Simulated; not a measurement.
Born–Oppenheimer molecular dynamics of ClH3MgO3 (8 atoms, charge 0, multiplicity 1). It starts at the highest image of a converged band, a first-order saddle point between two minima.

These are results of an electronic-structure code, UKS PBE0-D4/6-31G, not measurements.

* ensemble: NVE (velocity Verlet)
* time step: 0.5 fs
* steps asked: 200
* starting velocities drawn for: 300 K
* seed: 4385

First frame:

```xyz
8
Properties=species:S:1:pos:R:3
Mg -0.739 -0.024 -0.705
O 1.089 -0.415 -0.858
Cl -2.668 0.297 -1.844
H 1.223 0.167 0.248
O 0.689 0.820 1.095
O -0.515 -0.119 1.275
H 1.783 -0.845 -1.360
H -0.862 0.118 2.149
```

Task: What does the run give?

Result: The run went to its last step.

```json
{
  "steps done": "200",
  "time covered": "100 fs",
  "mean temperature over the second half": "412 K",
  "spread of the potential energy over the second half": "7.1 meV per atom",
  "mean potential energy of the second half above the start": "-10.9 meV per atom"
}
```

The conserved energy stayed within 0.3 meV per atom of its start (net change 0.15 meV per atom), so the integration is sound. The kinetic energy rose, since the run started high on the potential surface and went downhill. A run of 0.1 ps of so small a system gives no equilibrium averages. The orbitals stay closed-shell, which can raise the energy where a bond breaks towards radicals; this wasn't checked here. Limits of this set-up: no polarisation functions.

Task: What happens to the structure?

Result: Between its relaxed ends the band would form Mg1–O5, O2–H4 and break H4–O5. These pairs go: Mg1–O5 2.45 → 1.97 Å, O2–H4 1.26 → 1.04 Å, H4–O5 1.20 → 2.74 Å. In the last frame they stand as after the step (other bonds may differ from the relaxed reactants and products). It ends as one piece, ClH3MgO3. Pairs count as bonded within 1.25 times the sum of covalent radii (0.12 Å more for H–H). The details hang on the random start.

Task: How do temperature and energy run in time?

Result: 
```json
{"time (fs)": "0.0", "T (K)": "300", "potential energy less start (eV)": "0.000", "conserved less start (meV/atom)": "0.00"}
{"time (fs)": "8.0", "T (K)": "187", "potential energy less start (eV)": "0.088", "conserved less start (meV/atom)": "0.03"}
{"time (fs)": "16.0", "T (K)": "184", "potential energy less start (eV)": "0.090", "conserved less start (meV/atom)": "0.04"}
{"time (fs)": "24.0", "T (K)": "219", "potential energy less start (eV)": "0.063", "conserved less start (meV/atom)": "-0.02"}
{"time (fs)": "32.0", "T (K)": "331", "potential energy less start (eV)": "-0.024", "conserved less start (meV/atom)": "-0.03"}
{"time (fs)": "40.0", "T (K)": "409", "potential energy less start (eV)": "-0.085", "conserved less start (meV/atom)": "-0.02"}
{"time (fs)": "48.0", "T (K)": "410", "potential energy less start (eV)": "-0.084", "conserved less start (meV/atom)": "0.19"}
{"time (fs)": "56.0", "T (K)": "547", "potential energy less start (eV)": "-0.194", "conserved less start (meV/atom)": "-0.23"}
{"time (fs)": "64.0", "T (K)": "437", "potential energy less start (eV)": "-0.106", "conserved less start (meV/atom)": "0.02"}
{"time (fs)": "72.0", "T (K)": "288", "potential energy less start (eV)": "0.011", "conserved less start (meV/atom)": "0.14"}
{"time (fs)": "80.0", "T (K)": "388", "potential energy less start (eV)": "-0.068", "conserved less start (meV/atom)": "-0.03"}
{"time (fs)": "88.0", "T (K)": "466", "potential energy less start (eV)": "-0.131", "conserved less start (meV/atom)": "-0.27"}
{"time (fs)": "96.0", "T (K)": "393", "potential energy less start (eV)": "-0.073", "conserved less start (meV/atom)": "-0.07"}
```

The run took 14 min on 2 threads of Intel(R) Xeon(R) Platinum 8259CL CPU @ 2.50GHz (Skylake/Cascade Lake), with other jobs on the host, peak memory 0.21 GiB.
